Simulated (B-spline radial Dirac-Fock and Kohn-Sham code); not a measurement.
The computed values come from a radial atomic solver: a relativistic independent-particle model: LDA orbitals of the hole state, radiative multipoles to third order, Auger rates from the Coulomb interaction with a continuum orbital, Dirac-Fock energies. Free neutral atoms.

Question: Order these holes by natural width, smallest first.
A. Ts L2 (2p1/2)
B. Rh L3 (2p3/2)
C. Ds M4 (3d3/2)
D. Cu L2 (2p1/2)
E. Os K (1s)

Answer: D (0.619 eV), B (1.97 eV), C (6.34 eV), A (21.3 eV), E (43.2 eV).
